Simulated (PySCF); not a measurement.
**Atomic charges against the basis set**

Compound: C2H10BOP.
Geometry (PBE0-D3(BJ)/def2-SVP, Å), atoms numbered from 1 in this order:
```
atom  x, y, z in Å
C1    -2.5140    0.0425    0.6316
C2    -1.2800   -0.7320    0.2271
O3    -0.1828    0.1296    0.1623
B4     1.0624   -0.4804   -0.1724
P5     2.4252    0.9630   -0.0631
H6    -3.3944   -0.6158    0.6867
H7    -2.7220    0.8416   -0.0963
H8    -2.3674    0.5119    1.6165
H9    -1.0896   -1.5498    0.9538
H10   -1.4467   -1.2244   -0.7541
H11    1.5436   -1.2827    0.6355
H12    1.2341   -0.8476   -1.3397
H13    2.6584    1.6156    1.1733
H14    2.3266    2.0922   -0.9141
H15    3.7313    0.5189   -0.3731
```

PBE0 throughout (PySCF), one geometry, spherical d and f functions. Geometry: PBE0-D3(BJ)/def2-SVP, one conformer, isolated molecule. Atoms taken as equivalent share a column and are averaged. The first 7 of 9 kinds of atom are listed.

Mulliken charges (e):

| basis | functions | C1 | C2 | O3 | B4 | P5 | H6/H7/H8 | H9/H10 |
| --- | --- | --- | --- | --- | --- | --- | --- | --- |
| STO-3G | 39 | -0.236 | -0.031 | -0.314 | +0.019 | +0.461 | +0.075 | +0.057 |
| 6-31G | 69 | -0.492 | -0.039 | -0.602 | +0.212 | +0.204 | +0.162 | +0.140 |
| pcSseg-0 | 69 | -0.651 | -0.124 | -0.697 | +0.135 | -0.172 | +0.224 | +0.208 |
| 6-31G* | 94 | -0.538 | -0.042 | -0.495 | +0.121 | +0.115 | +0.171 | +0.138 |
| cc-pVDZ | 124 | -0.087 | +0.096 | -0.291 | 0.000 | +0.157 | +0.039 | +0.018 |
| def2-SVP | 124 | -0.091 | +0.154 | -0.353 | +0.015 | +0.201 | +0.037 | +0.015 |
| 6-311+G(2d,p) | 203 | -0.544 | -0.054 | -0.447 | -0.017 | +0.114 | +0.143 | +0.124 |
| aug-cc-pVDZ | 209 | +0.308 | +1.043 | -0.571 | -0.651 | -1.115 | -0.124 | -0.341 |
| def2-TZVP | 221 | -0.340 | -0.014 | -0.349 | -0.107 | +0.063 | +0.111 | +0.080 |
| IGLO-III | 284 | -0.350 | -0.068 | -0.442 | +0.165 | +0.518 | +0.113 | +0.094 |
| cc-pVTZ | 294 | -0.286 | +0.051 | -0.324 | -0.082 | +0.168 | +0.090 | +0.051 |
| pcSseg-2 | 327 | -0.072 | +0.196 | -0.555 | +0.181 | +0.359 | +0.023 | +0.009 |

IAO charges (e):

```tsv
basis	functions	C1	C2	O3	B4	P5	H6/H7/H8	H9/H10
STO-3G	39	-0.401	-0.116	-0.332	-0.226	+0.539	+0.131	+0.104
6-31G	69	-0.431	-0.056	-0.469	-0.189	+0.424	+0.144	+0.115
pcSseg-0	69	-0.428	-0.050	-0.457	-0.194	+0.381	+0.143	+0.115
6-31G*	94	-0.415	-0.021	-0.482	-0.181	+0.536	+0.137	+0.106
cc-pVDZ	124	-0.413	-0.019	-0.477	-0.196	+0.531	+0.136	+0.105
def2-SVP	124	-0.403	-0.015	-0.476	-0.193	+0.547	+0.133	+0.103
6-311+G(2d,p)	203	-0.425	-0.026	-0.494	-0.201	+0.558	+0.141	+0.110
aug-cc-pVDZ	209	-0.423	-0.024	-0.491	-0.197	+0.531	+0.140	+0.109
def2-TZVP	221	-0.426	-0.024	-0.493	-0.199	+0.561	+0.141	+0.110
IGLO-III	284	-0.426	-0.026	-0.494	-0.200	+0.560	+0.142	+0.110
cc-pVTZ	294	-0.427	-0.024	-0.491	-0.197	+0.545	+0.141	+0.110
pcSseg-2	327	-0.425	-0.024	-0.493	-0.197	+0.556	+0.141	+0.110
```

Task: Which scheme is steadiest as the basis changes?

Result: Largest range over the bases for any column: IAO 0.18 e, Mulliken 1.63 e. IAO charges move least and Mulliken charges most, counted in e. Without the minimal STO-3G basis the ranges are IAO 0.18, Mulliken 1.63 e.

Task: How much do the charges still move between the two largest bases, cc-pVTZ and pcSseg-2?

Result: At most, over all atoms: Mulliken 0.263 e, IAO 0.011 e.

Task: What do the same runs give for the total energy, the frontier levels and the dipole moment?

Result: 
```tsv
basis	energy (Eh)	HOMO (eV)	LUMO (eV)	μ (D)
STO-3G	-517.1775	-2.20	5.82	4.97
6-31G	-523.1814	-6.04	0.75	3.81
pcSseg-0	-522.4620	-6.21	0.57	3.80
6-31G*	-523.2725	-6.18	0.49	3.58
cc-pVDZ	-523.3080	-6.28	0.45	3.62
def2-SVP	-523.0653	-6.34	0.48	3.66
6-311+G(2d,p)	-523.3690	-6.52	-0.34	3.46
aug-cc-pVDZ	-523.3227	-6.48	-0.46	3.50
def2-TZVP	-523.3845	-6.51	0.13	3.47
IGLO-III	-523.3907	-6.51	0.14	3.50
cc-pVTZ	-523.3831	-6.48	0.19	3.49
pcSseg-2	-523.3932	-6.53	0.04	3.51
```

The dipole is fixed by the density alone, so its range of 1.51 D shows that the density itself changes with the basis, not only its division among atoms.

Cost: 12 timed runs behind this (inputs of 15 atoms) took 3.5 to 54 s of wall time each (median 17 s), on one thread of Arm Neoverse V1 or Arm Neoverse V2. Of these: PBE0/STO-3G NMR shielding, 3.5 s; PBE0/6-31G NMR shielding, 6.8 s; PBE0/def2-SVP NMR shielding, 10 s; PBE0/aug-cc-pVDZ NMR shielding, 25 s; PBE0/IGLO-III NMR shielding, 37 s; PBE0/pcSseg-2 NMR shielding, 54 s. The times give a sense of scale, and aren't a controlled comparison. The hosts were shared with other jobs.
